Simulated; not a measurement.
`[OH][In]([Cl])[O][SiH3]` → `[SiH3][O][In][Cl]`• + `[OH]`• at 600 K and 1 bar (homolysis of the In–O bond).

Isolated molecules relaxed with PBE0-D4/def2-TZVP; ΔE leaves out vibrations. CCSD(T)/CBS adds triple-zeta CCSD(T) − MP2 to the extrapolated MP2 energy (def2 sets, frozen cores). This one scheme is used for every species. No spin–orbit coupling; open shells (•) take unrestricted orbitals. Elements past krypton have def2 core potentials. For In outer-core shells are correlated without core-valence functions, which leaves a few kJ/mol of doubt a bond. Each species was taken in one conformer, which may not be the lowest.

```csv
species,CCSD(T)/CBS energy (Eh),H − E (kJ/mol),S (J/(mol·K))
`[OH][In]([Cl])[O][SiH3]`,-1091.54856,182.3,513.1
`[SiH3][O][In][Cl]`•,-1015.73019,131.1,467.1
`[OH]`•,-75.67771,39.9,204.4
```

H − E and S are ideal-gas, rigid-rotor, harmonic terms from PBE0-D4/def2-TZVP, for one conformer and one mirror image of each species, with the whole ground term of open shells counted as degenerate. 1 Eh = 2625.50 kJ/mol, R = 8.31446 J/(mol·K).

Q: By hand: ΔE, ΔH, ΔS and ΔG.

A: ΔE = (-1015.73019) + (-75.67771) − (-1091.54856) = 0.14066 Eh = 369.3 kJ/mol. Δ(H − E) = 131.1 + 39.9 − 182.3 = -11.3, so ΔH = 358.0 kJ/mol. ΔS = 467.1 + 204.4 − 513.1 = 158.4 J/(mol·K). ΔG = 358.0 − 600 × (158.4)/1000 = 263.0 kJ/mol.

Q: By hand: the equilibrium constant, and the temperature at which ΔG would vanish if ΔH and ΔS stayed fixed.

A: log₁₀ K = −ΔG/(RT ln 10) = -22.9. ΔG = 0 at ΔH/ΔS = 2260 K.

The number of gas molecules changes by +1, which sets the sign of ΔS. A doubt of 5 kJ/mol in ΔE shifts log₁₀ K by 0.4 here. Other conformers and mirror images would add mixing entropy, several J/(mol·K) or more a flexible species. Modes under 60 cm⁻¹, often nearly free rotors, make the harmonic entropy too high. These are equilibria of isolated gas molecules and say nothing of rates. Largest T1 diagnostic: 0.019 (customary marks: 0.02 for closed shells, 0.045 for open ones).

Wall times of runs on species here (2 to 9 atoms): PBE0-D4/def2-TZVP relaxation (3 runs), 1.4 s to 3.7 min each; PBE0-D4/def2-TZVP vibrational analysis (3 runs), 2.7 s to 4.5 min each. They ran on 2 to 4 threads of various AMD EPYC, Arm Neoverse and Intel Xeon processors. The hosts were shared, so the times are rough. The program was a development build.
